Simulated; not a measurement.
Start from `CC1(F)C=C1` and change one atom or group to get `BC1(F)C=C1`.

PBE0-D4/def2-TZVP geometries, multiplicity 1.

```json
{"property": "size of the dipole moment (ωB97M-V/def2-TZVPP) / D", "`CC1(F)C=C1`": "2.19"}
{"property": "LUMO energy (PBE/def2-TZVPP) / eV", "`CC1(F)C=C1`": "-1.33"}
{"property": "size of the dipole moment (PBE/def2-TZVPP) / D", "`CC1(F)C=C1`": "2.04"}
{"property": "HOMO–LUMO gap (PBE/def2-TZVPP) / eV", "`CC1(F)C=C1`": "5.29"}
{"property": "ideal-gas entropy at 298 K and 1 bar (rigid rotor, harmonic PBE0-D4/def2-TZVP) / J/(mol·K)", "`CC1(F)C=C1`": "297"}
{"property": "HOMO energy (ωB97M-V/def2-TZVPP) / eV", "`CC1(F)C=C1`": "-10.37"}
```

What does the change do to each property? (Estimate.)

The program gave:
```
                                                                                  property  `BC1(F)C=C1`  shift
                                        size of the dipole moment (ωB97M-V/def2-TZVPP) / D          2.40   0.21
                                                         LUMO energy (PBE/def2-TZVPP) / eV         -2.66  -1.33
                                            size of the dipole moment (PBE/def2-TZVPP) / D          2.36   0.32
                                                       HOMO–LUMO gap (PBE/def2-TZVPP) / eV          4.41  -0.88
ideal-gas entropy at 298 K and 1 bar (rigid rotor, harmonic PBE0-D4/def2-TZVP) / J/(mol·K)           302      5
                                                     HOMO energy (ωB97M-V/def2-TZVPP) / eV        -10.62  -0.25
```

With PBE0 the HOMO falls by 0.28 eV and the LUMO falls by 1.43 eV, so the gap narrows by about 1.15 eV. PBE moves the HOMO by -0.44 eV and ωB97M-V by -0.25 eV. The zero-point energy changes by -46.6 kJ/mol with -3 modes. Dipoles are sizes alone; their direction can turn.

Positive LUMOs are unbound, so they and the gaps depend on the basis.

Wall-clock times of runs on species here (9 to 10 atoms): PBE0-D4/def2-TZVPP single point (2 runs), 2.7 to 4 s each; B97M-V/def2-TZVPP single point (2 runs), 7.5 to 14 s each; wB97M-V/def2-TZVPP single point (2 runs), 9 to 17 s each; PBE0-D4/def2-TZVP relaxation (2 runs), 30 s each; PBE0-D4/def2-TZVP vibrational analysis (2 runs), 2.1 to 3.4 min each. They ran on 2 threads of Arm Neoverse V1 or Intel Xeon at 2.6 GHz. The hosts were shared, and the program was a development build.
